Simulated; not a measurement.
Species: Ta0.75+. Configuration: [Xe] 4f14 6s(up 0.5, down 0.5) 5d(up 2.75, down 0.5) (fractional occupations, a model configuration). Method: scalar-relativistic Kohn-Sham, LDA (Slater exchange, Perdew-Wang correlation), spin-polarised, spherical densities, point nucleus; computed with a radial shooting solver on a logarithmic mesh with Libxc functionals.

Unscreened Slater integrals over Kohn-Sham orbitals (eV). They are taken over the spin-up orbitals.

\begin{tabular}{lr}
integral & value \\ \hline
F0(5d,5d) & 11.597 \\
F2(5d,5d) & 5.8080 \\
F4(5d,5d) & 3.7557 \\
F0(5d,6s) & 9.0618 \\
G2(5d,6s) & 2.9025 \\
F0(5d,4f) & 15.366 \\
F2(5d,4f) & 3.2366 \\
F4(5d,4f) & 1.4853 \\
G1(5d,4f) & 1.3127 \\
G3(5d,4f) & 1.0883 \\
G5(5d,4f) & 0.83403 \\
F0(6s,6s) & 7.9545 \\
F0(6s,4f) & 10.433 \\
G3(6s,4f) & 0.31586 \\
F0(4f,4f) & 39.382 \\
F2(4f,4f) & 18.813 \\
F4(4f,4f) & 11.823 \\
F6(4f,4f) & 8.5116 \\
\end{tabular}

Derived for the open shells (J is the average intra-shell exchange parameter used in DFT+U). 5d: Racah B = F2/49 - 5 F4/441 = 0.07595 eV, C = 35 F4/441 = 0.2981 eV, C/B = 3.92, F4/F2 = 0.647, J = (F2 + F4)/14 = 0.6831 eV.

Time and hardware: the run behind this needed 0.43 s of wall time on one thread (processor not recorded).
